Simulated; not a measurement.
Reactions of `O=C(O)C(F)(F)F`.

Isolated molecules relaxed with PBE0-D4/def2-TZVP; ΔE leaves out vibrations. CBS: MP2 limit from def2 TZ/QZ plus the TZ coupled-cluster correction, frozen cores. This one scheme is used for every species. Functionals use def2-TZVPP. B3LYP here is the variant with VWN-RPA as its local correlation; programs differ in this. Each species was taken in one conformer, which may not be the lowest.

```json
{"reaction": "`O=C(O)C(F)(F)F` + `COBCl` → `FC(F)(F)COBCl` + `O=CO`", "B97M-V (kJ/mol)": "-24", "B3LYP-D4 (kJ/mol)": "-26", "RPA@PBE/def2-TZVPP (kJ/mol)": "-28", "MP2/CBS(def2) (kJ/mol)": "-29", "CCSD(T)/CBS(def2) (kJ/mol)": "-30"}
{"reaction": "`O=C(O)C(F)(F)F` + H₂O → `OC(F)(F)F` + `O=CO`", "B97M-V (kJ/mol)": "-31", "B3LYP-D4 (kJ/mol)": "-28", "RPA@PBE/def2-TZVPP (kJ/mol)": "-25", "MP2/CBS(def2) (kJ/mol)": "-20", "CCSD(T)/CBS(def2) (kJ/mol)": "-22"}
{"reaction": "`O=C(O)C(F)(F)F` + `O=CO` → `O=C(O)C(=O)O` + `FC(F)F`", "B97M-V (kJ/mol)": "-9", "B3LYP-D4 (kJ/mol)": "-11", "RPA@PBE/def2-TZVPP (kJ/mol)": "-12", "MP2/CBS(def2) (kJ/mol)": "-13", "CCSD(T)/CBS(def2) (kJ/mol)": "-10"}
{"reaction": "`O=C(O)C(F)(F)F` + CH₃OH → `COC(=O)O` + `FC(F)F`", "B97M-V (kJ/mol)": "-68", "B3LYP-D4 (kJ/mol)": "-69", "RPA@PBE/def2-TZVPP (kJ/mol)": "-65", "MP2/CBS(def2) (kJ/mol)": "-67", "CCSD(T)/CBS(def2) (kJ/mol)": "-66"}
```

Largest T1 diagnostic: 0.016, for `O=C(O)C(=O)O`.

Wall times of runs on species here (3 to 11 atoms): PBE0-D4/def2-TZVPP single point (10 runs), 0.2 to 5.5 s each on 2 to 4 threads, plus one NVIDIA H100 GPU for one of the runs; PBE0-D4/def2-TZVP vibrational analysis (9 runs), 0.8 to 99 s each on 2 to 4 threads. They ran on various AMD EPYC and Arm Neoverse processors (where recorded). Some hosts and some GPUs were shared, so the times are rough. The program was a development build.
